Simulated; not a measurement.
The iodine ion I+, 52 electrons, occupied as [Kr] 4d10 5s2 5p4.

All-electron calculation, Dirac Kohn-Sham, PBE, spin-unpolarised, spherical densities, finite nucleus; open shells fill j = l - 1/2 first; Fermi nuclear charge, rms radius 4.75 fm. Program: a radial shooting solver on a logarithmic mesh with Libxc functionals.

Energy parts (hartree):
part                        energy
total                  -7118.40855
kinetic                 7544.71870
electron-nucleus      -17282.35556
Hartree                 2800.53401
exchange-correlation    -181.30570

Orbitals (lengths in bohr, moments of r in powers of bohr):
| orbital | occ. | eigenvalue (hartree) | <r^4> | <r> |
|---|---|---|---|---|
| 1s1/2 | 2 | -1211.537 | 2.642e-06 | 0.02722 |
| 2s1/2 | 2 | -187.4171 | 0.0004493 | 0.1168 |
| 2p1/2 | 2 | -175.8686 | 0.0002869 | 0.09846 |
| 2p3/2 | 4 | -164.8905 | 0.0003443 | 0.1041 |
| 3s1/2 | 2 | -38.10352 | 0.01933 | 0.3138 |
| 3p1/2 | 2 | -33.32794 | 0.01844 | 0.3040 |
| 3p3/2 | 4 | -31.26199 | 0.02123 | 0.3155 |
| 3d3/2 | 4 | -22.84759 | 0.01730 | 0.2865 |
| 3d5/2 | 6 | -22.41318 | 0.01808 | 0.2901 |
| 4s1/2 | 2 | -6.97368 | 0.5639 | 0.7400 |
| 4p1/2 | 2 | -5.30715 | 0.7056 | 0.7727 |
| 4p3/2 | 4 | -4.90490 | 0.8149 | 0.8009 |
| 4d3/2 | 4 | -2.22642 | 1.643 | 0.9139 |
| 4d5/2 | 6 | -2.16338 | 1.729 | 0.9253 |
| 5s1/2 | 2 | -0.95931 | 26.46 | 1.924 |
| 5p1/2 | 2 | -0.58917 | 54.20 | 2.263 |
| 5p3/2 | 2 | -0.54741 | 64.04 | 2.359 |

The highest occupied level is 5p3/2 at -14.896 eV. For comparison, the ionisation energy in NIST's Atomic Spectra Database is 19.131 eV (measured). In exact Kohn-Sham theory the highest level is minus the ionisation energy, but local and semilocal functionals leave it too shallow, through self-interaction and a potential that decays too fast; potentials with the right tail come closer. The density falls to 0.001 e/bohr^3 at r = 4.18 bohr. The electron density at the nucleus is 2.49e+05 e/bohr^3.

Beside tabulated values, note that spin-unpolarised runs miss the spin-polarisation part of the exchange energy of open shells.

Time and hardware: the calculation behind this needed 0.11 s of wall time on one thread (processor not recorded).
